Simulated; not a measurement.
The fermium ion Fm2+, configuration [Rn] 5f12 (the NIST ground configuration).

Calculated with a radial shooting solver on a logarithmic mesh with Libxc functionals: scalar-relativistic Kohn-Sham, LDA (Slater exchange, VWN5 correlation), spin-polarised, spherical densities, point nucleus; open shells are filled with parallel spins first (spin-orbit coupling, left out, can overturn this in heavy ions); hard spherical wall at 7 bohr.

Energy parts (eV):
| part | energy |
|---|---|
| total | -944675.82 |
| kinetic | 1160609.02 |
| electron-nucleus | -2436682.92 |
| Hartree | 345931.62 |
| exchange-correlation | -14533.55 |

Orbitals (lengths in bohr, moments of r in powers of bohr):
| orbital | occ. | eigenvalue (eV) | <r^2> |
|---|---|---|---|
| 1s down | 1 | -142904.6 | 0.0002040 |
| 1s up | 1 | -142904.6 | 0.0002040 |
| 2s up | 1 | -27624.58 | 0.003016 |
| 2s down | 1 | -27624.56 | 0.003016 |
| 2p up | 3 | -22153.88 | 0.002846 |
| 2p down | 3 | -22153.86 | 0.002846 |
| 3s up | 1 | -7164.257 | 0.01939 |
| 3s down | 1 | -7163.982 | 0.01939 |
| 3p up | 3 | -5676.627 | 0.02163 |
| 3p down | 3 | -5676.338 | 0.02163 |
| 3d up | 5 | -4561.000 | 0.01815 |
| 3d down | 5 | -4560.763 | 0.01815 |
| 4s up | 1 | -1919.605 | 0.08794 |
| 4s down | 1 | -1919.401 | 0.08794 |
| 4p up | 3 | -1436.132 | 0.1056 |
| 4p down | 3 | -1435.943 | 0.1055 |
| 4d up | 5 | -1011.460 | 0.1141 |
| 4d down | 5 | -1011.252 | 0.1141 |
| 4f up | 7 | -581.6413 | 0.1078 |
| 4f down | 7 | -581.3534 | 0.1078 |
| 5s up | 1 | -452.6532 | 0.3579 |
| 5s down | 1 | -451.8163 | 0.3575 |
| 5p up | 3 | -297.3190 | 0.4646 |
| 5p down | 3 | -296.2926 | 0.4641 |
| 5d up | 5 | -151.8395 | 0.6281 |
| 5d down | 5 | -150.6867 | 0.6277 |
| 6s up | 1 | -75.7583 | 1.742 |
| 6s down | 1 | -74.7825 | 1.752 |
| 6p up | 3 | -40.2996 | 2.858 |
| 6p down | 3 | -39.6180 | 2.891 |
| 5f up | 7 | -20.4587 | 1.504 |
| 5f down | 5 | -19.3891 | 1.542 |
| 7s up | 0 | -15.8693 | 10.56 |
| 7s down | 0 | -15.7211 | 10.66 |
| 6d up | 0 | -13.3343 | 7.429 |
| 6d down | 0 | -13.0764 | 7.588 |
| 7p up | 0 | -9.3138 | 15.40 |
| 7p down | 0 | -9.2143 | 15.50 |

The highest occupied level is 5f down at -19.389 eV. The pressure on the wall is 0.00576 GPa. Summed over all electrons, <r^2> = 52.59 bohr^2, which gives a Langevin (diamagnetic) susceptibility term of -41.7 x 10^-6 cm^3/mol. The density falls to 0.001 e/bohr^3 at r = 3.49 bohr. Spin moment in Bohr magnetons: 2.

The run behind this took 0.42 s (wall time) on one thread (processor not recorded).
